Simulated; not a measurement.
Cf47+, configuration [Kr] 4d10 4f5.

Method: non-relativistic Kohn-Sham, PBE, spin-polarised, spherical densities, point nucleus; open shells are filled with parallel spins first (spin-orbit coupling, left out, can overturn this in heavy ions); relativity is left out, which matters for an element this heavy; computed with a radial shooting solver on a logarithmic mesh with Libxc functionals.

Energy parts (Ry):
part                        energy
total                  -56847.6739
kinetic                 56841.3703
electron-nucleus      -126575.9411
Hartree                 13680.6554
exchange-correlation     -793.7585

Orbitals (lengths in bohr, moments of r in powers of bohr; r(90%) holds 90 % of the orbital's charge):
orbital  occ.  eigenvalue (Ry)      <r^2>  r(90%)
1s down     1        -8571.422  0.0003177  0.0274
1s up       1        -8571.421  0.0003177  0.0274
2s up       1        -1631.029   0.004854  0.0985
2s down     1        -1630.969   0.004853  0.0985
2p up       3        -1586.154   0.003557  0.0874
2p down     3        -1586.119   0.003557  0.0874
3s up       1        -529.2686    0.02854   0.230
3s down     1        -528.3535    0.02851   0.230
3p up       3        -507.4073    0.02593   0.222
3p down     3        -506.5839    0.02589   0.222
3d up       5        -466.7591    0.01948   0.199
3d down     5        -466.1807    0.01943   0.198
4s up       1        -232.8761     0.1136   0.449
4s down     1        -232.1379     0.1139   0.450
4p up       3        -222.5947     0.1116   0.448
4p down     3        -221.8398     0.1119   0.449
4d up       5        -203.7816     0.1049   0.441
4d down     5        -202.9613     0.1053   0.442
4f up       5        -179.0872    0.08647   0.411
4f down     0        -178.0552    0.08698   0.413

The highest occupied level is 4f up at -2436.6 eV. The density falls to 0.001 e/bohr^3 at r = 0.89 bohr. For comparison, the ionisation energy in NIST's Atomic Spectra Database is 2410 eV (theoretical). In exact Kohn-Sham theory the highest level is minus the ionisation energy, but local and semilocal functionals leave it too shallow, through self-interaction and a potential that decays too fast; potentials with the right tail come closer. The electron density at the nucleus is 6.804e+05 e/bohr^3. Summed over all electrons, <r^2> = 2.820 bohr^2, which gives a Langevin (diamagnetic) susceptibility term of -2.23 x 10^-6 cm^3/mol. Virial ratio -V/T = 2.00011. The spin density at the nucleus is -8.87 e/bohr^3 (1s 0.02, 2s -4.08, 3s -18.32, 4s 13.51).

Cost: the calculation behind this took 0.17 s of wall time on one thread (processor not recorded).
